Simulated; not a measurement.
Values are calculated unless marked as measured or tabulated.
Q: These are the eigenvalues of the occupied orbitals of an atom or ion with whole-number occupations (eV). Level of theory: scalar-relativistic Kohn-Sham, exchange-only PBE, spin-polarised, spherical densities, point nucleus (a radial shooting solver on a logarithmic mesh with Libxc functionals).

| orbital | eigenvalue |
|---|---|
| 1s down | -166535.5 |
| 1s up | -166535.5 |
| 2s up | -33011.05 |
| 2s down | -33010.98 |
| 2p up | -25597.28 |
| 2p down | -25597.21 |
| 3s up | -8697.533 |
| 3s down | -8697.518 |
| 3p up | -6705.247 |
| 3p down | -6705.232 |
| 3d up | -5377.372 |
| 3d down | -5377.331 |
| 4s up | -2398.244 |
| 4s down | -2398.190 |
| 4p up | -1753.381 |
| 4p down | -1753.333 |
| 4d up | -1247.383 |
| 4d down | -1247.325 |
| 4f up | -756.0366 |
| 4f down | -755.9838 |
| 5s up | -580.7519 |
| 5s down | -580.6201 |
| 5p up | -370.4422 |
| 5p down | -370.3352 |
| 5d up | -191.7215 |
| 5d down | -191.6167 |
| 6s up | -90.2742 |
| 6s down | -89.4606 |
| 6p up | -39.8041 |
| 6p down | -38.0632 |
| 5f up | -28.4143 |
| 5f down | -28.0038 |
| 7s up | -6.9799 |
| 7s down | -4.7699 |
| 6d up | -3.7267 |

Which element is it, and in what charge state? The configuration may be excited. Open shells, if any, are filled with parallel spins first.

A: Z = 106, seaborgium, charge 0: Sg in [Rn] 5f14 6d4 7s2. The list shows which subshells hold electrons but not how many an open one holds; the 1s level, -6120.1 hartree, gives Z - s = 110.6 by -(Z - s)^2/2, which with screening and relativity narrows Z to a few neighbours, and the depths of the outer levels then fix element, charge and occupations together.

Cost: the run behind this took 0.52 s (wall time) on one thread (processor not recorded).
